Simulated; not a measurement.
C$_{3}$H$_{12}$InNO, singlet, at a GFN2-xTB geometry (such geometries of metal compounds can be far from the true shape) (all electrons, no relativity); the program with SC-NEVPT2/STO-3G, CASSCF(4,5).

The input:
Input:
```yaml
crystal:
  periodic: [false, false, false]
  atoms:
    - {symbol: In, position_ang: [0.04768059, 0.68817264, 0.67453326]}
    - {symbol: H, position_ang: [-0.39650690, -0.05325943, 2.13039260]}
    - {symbol: H, position_ang: [1.56680718, 1.41038246, 0.48137976]}
    - {symbol: O, position_ang: [-1.41708704, 1.47031861, -0.38765937]}
    - {symbol: H, position_ang: [-1.78291132, 2.30209705, -0.09801946]}
    - {symbol: C, position_ang: [0.79754829, -0.66449288, -1.97021169]}
    - {symbol: N, position_ang: [0.25859930, -1.14138025, -0.70836771]}
    - {symbol: C, position_ang: [-1.07366948, -1.68887830, -0.90023956]}
    - {symbol: C, position_ang: [1.13638659, -2.13906661, -0.12202737]}
    - {symbol: H, position_ang: [0.88429257, -1.47273323, -2.70728082]}
    - {symbol: H, position_ang: [1.78225503, -0.22650076, -1.79443950]}
    - {symbol: H, position_ang: [0.13898772, 0.11493285, -2.35468179]}
    - {symbol: H, position_ang: [-1.47709516, -1.98762103, 0.06943664]}
    - {symbol: H, position_ang: [-1.06439535, -2.55380892, -1.57529571]}
    - {symbol: H, position_ang: [-1.71309344, -0.90661596, -1.30768910]}
    - {symbol: H, position_ang: [1.24280327, -3.01714980, -0.77238928]}
    - {symbol: H, position_ang: [2.11878749, -1.69656809, 0.05054571]}
    - {symbol: H, position_ang: [0.72862866, -2.45187485, 0.84063183]}
basis:
  gaussian:
    orbitals: STO-3G
magnetization: {spin_polarized: false}
correlation: {method: sc_nevpt2, electrons: all, active_space: {window: {electrons: 4, orbitals: 5}}}
```

### Question
Write the output that the program gives for this input, abridged.

### Answer

```
Functional definition: HF
901 factors; integrals over basis functions are off by at most 4.4e-5 eV
mean field evaluation 1: about -161351.0574 eV, gradient 2.9e1 eV
mean field evaluation 2: about -161351.3887 eV, gradient 2.9e1 eV
mean field evaluation 4: about -161354.7736 eV, gradient 1.8e0 eV
mean field evaluation 8: about -161354.7877 eV, gradient 4.2e-2 eV
mean field -161354.78771499 eV, -5929.6790783226 hartree, gradient 2.7e-6 eV, S^2 0.000000; 0 other end points of the search recorded, 0 dependent functions left out
reference -161354.78771499 eV, -5929.6790783226 hartree; 47, 47 occupied and 17, 17 virtual orbitals, 901 factors
state -161355.92317661 eV, -5929.7208057676 hartree
state -161355.92317661 eV, -5929.7208057676 hartree; corrected -161362.59765337 eV, -5929.9660882644 hartree
state -161355.53415300 eV, -5929.7065094135 hartree
state -161355.53415300 eV, -5929.7065094135 hartree; corrected -161362.58508662 eV, -5929.9656264449 hartree
state -161355.92317661 eV, -5929.7208057676 hartree; corrected -161362.59765337 eV, -5929.9660882644 hartree
2 active orbitals were swapped for others, from the solution at -161355.53406800 eV, -5929.7065062897 hartree to that at -161355.92313201 eV, -5929.7208041285 hartree; typed "places" are swapped only where nearly empty or full, and so, without "given_window_search", are "orbital_numbers", "shells" and a window whose orbitals a file names under [Active]
Total energy: -161362.59765337 eV, -5929.9660882644 hartree
```
